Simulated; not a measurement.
CH₄Cl₂OSTi (`C[O][Ti]([SH])([Cl])[Cl]`). Total charge 0; spin multiplicity 1. Correlated methods include outer-core shells of Ti, which these sets cover unevenly. Scalar relativity is left out up to krypton.

```xyz
10

C    -1.3372   -0.9415   -1.1565
O    -0.3922   -0.3107   -0.3462
Ti    0.8461    0.2465    0.7119
S     0.6239    2.5077    0.6470
Cl    0.5312   -0.4997    2.7542
Cl    2.8319   -0.3540   -0.0115
H    -1.9791   -1.5785   -0.5432
H    -1.9471   -0.1841   -1.6547
H    -0.8281   -1.5494   -1.9083
H     1.6505    2.6636    1.5073
```

(1) Give the diagnostics of a CCSD(T)/def2-TZVPP run (frozen core, the Gaussian-basis code of the program). (An estimate is asked.)

Answers

(1) The program gave: T1 = 0.0249, largest single amplitude 0.062, largest double 0.036, (T) share of the correlation energy 5.4 %, 15 CCSD cycles. The RHF solution is stable towards an unrestricted one. T1 lies over the customary mark of 0.02 for closed shells; compounds of d metals often pass it without a breakdown.
